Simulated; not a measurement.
# Four-centre ligand exchange

Start structure (BSiH5Cl2, singlet), relaxed at PBE0-D4/def2-TZVP:

```
atom    x (Å)    y (Å)    z (Å)
  B1  -1.2996   0.5968  -1.5820
  H2  -0.6182   0.2946  -2.5050
 Cl3  -2.4349  -0.5475  -0.9400
 Cl4  -1.1695   2.1879  -0.9017
  H5   1.0046  -0.4828  -0.2922
 Si6   1.1039  -0.5060   1.1911
  H7   2.2528   0.3331   1.6142
  H8   1.3123  -1.9048   1.6419
  H9  -0.1514   0.0287   1.7736
```

The step: BHCl₂ ([Cl][BH][Cl]) + SiH₄ → BSiH₃Cl₂ ([SiH3][B]([Cl])[Cl]) + H₂; bonds formed: B1–Si6, H2–H5; bonds broken: B1–H2, H5–Si6. Basis: def2-TZVPP and def2-QZVPP; cores frozen in the correlated methods. Extrapolation: Hartree–Fock as exp(−7.88 √X), correlation as X^−2.97. Energies below are by CCSD(T) at an estimated basis limit (MP2 extrapolated from triple and quadruple zeta, plus CCSD(T) − MP2 in triple zeta).

**Question.** What are the electronic barrier and the energy of the step, from the start structure to the end structure? (To be estimated.)

**Answer.** Computed: Barrier 32.36 kcal/mol; step energy 9.31 kcal/mol (uphill); reverse barrier, their difference, 23.04 kcal/mol. Barrier and step energy count from the start structure, the reverse barrier from the end structure.

The saddle point: One imaginary mode of 828i cm⁻¹.
```tsv
pair	start (Å)	saddle (Å)	end (Å)
B1–Si6	3.83	2.11	2.02
H2–H5	2.85	1.02	0.75
B1–H2	1.19	1.30	3.20
H5–Si6	1.49	2.01	3.49
```

Zero-point energy (harmonic, PBE0-D4): ZPE is 29.36 kcal/mol at the start and 30.00 kcal/mol at the saddle, so the barrier goes from 32.36 to 32.99 kcal/mol.

No T1 diagnostic of these runs exceeds 0.013. The start structure is not quite a true minimum (one mode of 30i cm⁻¹).

Labels in which every atom is bracketed show which atoms are joined, not bond orders.

For scale, one of the runs: CCSD(T)/def2-TZVPP, 227 basis functions, launched by `dft run in.yaml --threads 4 --pin off --events-out ev --progress --plain --max-ram 9574MiB`. Hardware: 4 CPU threads of an Arm Neoverse V1, shared host. Wall time 66 s; peak host memory 3.4 GiB.
